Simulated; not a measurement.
Results of a calculation; reference values are marked as such.
All-electron atom: neutral gold in [Xe] 4f14 5d10 6s1. Level of theory: Dirac Kohn-Sham, PBE, spin-unpolarised, spherical densities, point nucleus (a radial shooting solver on a logarithmic mesh with Libxc functionals).

Radial electron density D(r) = 4 pi r^2 rho(r):

| r (bohr) | D(r) (e/bohr) |
|---|---|
| 0.001168 | 13.45 |
| 0.00136 | 16.72 |
| 0.001596 | 20.91 |
| 0.001858 | 25.71 |
| 0.002163 | 31.40 |
| 0.002518 | 38.04 |
| 0.002932 | 45.66 |
| 0.003413 | 54.23 |
| 0.003973 | 63.62 |
| 0.004625 | 73.57 |
| 0.005385 | 83.69 |
| 0.006268 | 93.43 |
| 0.007356 | 102.5 |
| 0.008564 | 109.2 |
| 0.00997 | 113.4 |
| 0.01161 | 114.5 |
| 0.01351 | 112.8 |
| 0.01573 | 108.8 |
| 0.01831 | 104.3 |
| 0.02132 | 101.4 |
| 0.02482 | 102.3 |
| 0.02889 | 108.6 |
| 0.03363 | 119.7 |
| 0.03947 | 133.6 |
| 0.04595 | 144.0 |
| 0.05349 | 146.8 |
| 0.06227 | 140.4 |
| 0.0725 | 128.1 |
| 0.0844 | 117.5 |
| 0.09825 | 116.1 |
| 0.1144 | 124.8 |
| 0.1332 | 135.2 |
| 0.155 | 135.3 |
| 0.1819 | 118.0 |
| 0.2118 | 93.61 |
| 0.2465 | 77.10 |
| 0.287 | 76.84 |
| 0.3341 | 85.74 |
| 0.389 | 88.89 |
| 0.4528 | 78.29 |
| 0.5272 | 58.63 |
| 0.6137 | 40.12 |
| 0.7145 | 28.72 |
| 0.8318 | 23.52 |
| 0.9761 | 20.40 |
| 1.136 | 16.97 |
| 1.323 | 12.92 |
| 1.54 | 9.091 |
| 1.793 | 6.060 |
| 2.087 | 3.900 |
| 2.43 | 2.425 |
| 2.829 | 1.437 |
| 3.293 | 0.7958 |
| 3.834 | 0.4039 |
| 4.499 | 0.1765 |
| 5.237 | 0.07044 |
| 6.097 | 0.02393 |
| 7.098 | 0.006673 |
| 8.263 | 0.001476 |
| 9.619 | 0.0002506 |

D(r) has 4 maxima, at r = 0.0114, 0.0518, 0.144, 0.374 bohr, and minima at 0.0224, 0.0929, 0.265 bohr, inside which lie 2.03, 11.07, 29.96 electrons.

The run behind this took 0.2 s of wall time on one thread (processor not recorded).
